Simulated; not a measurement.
Program: an electronic-structure code.

Input file:

```yaml
crystal:
  periodic: [false, false, false]
  atoms:
    - { symbol: C, position_ang: [-0.383993, 0.384227, -0.29324] }
    - { symbol: S, position_ang: [0.015985, -1.374573, 0.013878] }
    - { symbol: Ag, position_ang: [1.898071, -1.295325, 1.36605] }
    - { symbol: H, position_ang: [-1.279285, 0.384235, -0.935272] }
    - { symbol: H, position_ang: [0.419399, 0.910317, -0.829072] }
    - { symbol: H, position_ang: [-0.627977, 0.92712, 0.631456] }
basis:
  gaussian: { orbitals: def2-SVP }
hamiltonian:
  xc: r2scan
  dispersion: d4
neb:
  order_check: false
  images: 5
  f_tol: 0.05
  max_iterations: 8
  optimiser: fire
  climbing: true
  final_atoms:
    - { symbol: C, position_ang: [-0.38434504, 0.43355858, -0.20748297] }
    - { symbol: S, position_ang: [0.01079886, -0.71704518, 1.15910005] }
    - { symbol: Ag, position_ang: [1.90249068, -1.83747353, 0.42187443] }
    - { symbol: H, position_ang: [-0.61841566, -0.09157609, -1.14489248] }
    - { symbol: H, position_ang: [0.4166684, 1.16591761, -0.38466314] }
    - { symbol: H, position_ang: [-1.28499724, 0.98261962, 0.10986412] }
  initial_path:
    images:
      - { positions_ang: [[-0.383993, 0.384227, -0.29324], [0.015985, -1.374573, 0.013878], [1.898071, -1.295325, 1.36605], [-1.279285, 0.384235, -0.935272], [0.419399, 0.910317, -0.829072], [-0.627977, 0.92712, 0.631456]] }
      - { positions_ang: [[-0.40376878, 0.40512607, -0.28788025], [0.08193379, -1.22635566, 0.20364142], [1.96335267, -1.50721274, 1.28066887], [-1.21482098, 0.30168527, -0.98885077], [0.39149266, 0.96784899, -0.80754541], [-0.77598936, 0.99490907, 0.55376616]] }
      - { positions_ang: [[-0.42354456, 0.42602513, -0.28252051], [0.14788257, -1.07813832, 0.39340483], [2.02863434, -1.71910047, 1.19528773], [-1.15035695, 0.21913553, -1.04242954], [0.36358632, 1.02538099, -0.78601883], [-0.92400172, 1.06269814, 0.47607631]] }
      - { positions_ang: [[-0.44332035, 0.4469242, -0.27716076], [0.21383136, -0.92992098, 0.58316825], [2.09391601, -1.93098821, 1.1099066], [-1.08589293, 0.1365858, -1.09600831], [0.33567998, 1.08291298, -0.76449224], [-1.07201407, 1.13048721, 0.39838647]] }
      - { positions_ang: [[-0.42366191, 0.44246899, -0.25393483], [0.14615386, -0.85896238, 0.77514551], [2.03010757, -1.89981665, 0.88056254], [-0.93006718, 0.06053183, -1.11230304], [0.36267612, 1.11058119, -0.63788254], [-1.14300846, 1.08119801, 0.30221235]] }
      - { positions_ang: [[-0.40400347, 0.43801379, -0.2307089], [0.07847636, -0.78800378, 0.96712278], [1.96629912, -1.86864509, 0.65121848], [-0.77424142, -0.01552213, -1.12859776], [0.38967226, 1.1382494, -0.51127284], [-1.21400285, 1.03190882, 0.20603824]] }
      - { positions_ang: [[-0.38434504, 0.43355858, -0.20748297], [0.01079886, -0.71704518, 1.15910005], [1.90249068, -1.83747353, 0.42187443], [-0.61841566, -0.09157609, -1.14489248], [0.4166684, 1.16591761, -0.38466314], [-1.28499724, 0.98261962, 0.10986412]] }
  n_images: 5
```

Command:

```bash
$ dft run input.yaml --threads 1 --pin off --max-ram 2048MiB --backend cpu --events-out ev --progress --plain --runs-dir out
```

Does this input run?

The input was rejected before any iteration.

```
Error: YAML parse error: error: line 38 column 3: unknown field `n_images`, expected one of images, spring, climbing, order_check, relax_end_points, f_tol, exx_force_gate, max_iterations, max_displacement, density_extrapolation, optimiser, initial_path, freeze_fraction, magnetization_jump, magnetization_bend, levels_near_fermi, parallel_images, constraints, final_atoms
  --> <input>:38:3
   |
36 |       - { positions_ang: [[-0.40400347, 0.43801379, -0.2307089], [0…
37 |       - { positions_ang: [[-0.38434504, 0.43355858, -0.20748297], […
38 |   n_images: 5
   |   ^ unknown field `n_images`, expected one of images, spring, climbing, order_check, relax_end_points, f_tol, exx_force_gate, max_iterations, max_displacement, density_extrapolation, optimiser, initial_path, freeze_fraction, magnetization_jump, magnetization_bend, levels_near_fermi, parallel_images, constraints, final_atoms
```

Time and hardware: the r2SCAN-D4/def2-SVP path search behind this (6 atoms in its input) lasted 0.02 s of wall time on one thread of Arm Neoverse V1. The host was shared, and the program was a development build.
